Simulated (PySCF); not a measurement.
## How methods differ on the ionisation energy of At

At [Xe] 4f14 5d10 6s2 6p5 (2P) → At⁺ [Xe] 4f14 5d10 6s2 6p4 (3P), as a difference of total energies. All numbers are calculated (PySCF 2.14, scalar relativity through the core potential, in aug-cc-pwCVTZ-PP with ECP60MDF). Correlated levels: valence: 5s2 5p6 5d10 frozen. The calculations carry no spin-orbit coupling.

```tsv
method	ionisation energy (eV)	difference from reference (eV)
UHF	8.972	-0.346
MP2 (valence)	9.701	+0.383
SCS-MP2 (valence)	9.709	+0.391
CCSD (valence)	9.732	+0.414
CCSD(T) (valence)	9.774	+0.456
```

Reference: 9.318 eV (measured; NIST Atomic Spectra Database, ionization energies).

Spin-orbit coupling is strong in these open shells (close to jj coupling). The scalar numbers leave it out and a first-order estimate fails, so it can dominate the gap to the real levels.

Errors of the correlated levels include the incompleteness of this basis and the frozen core.
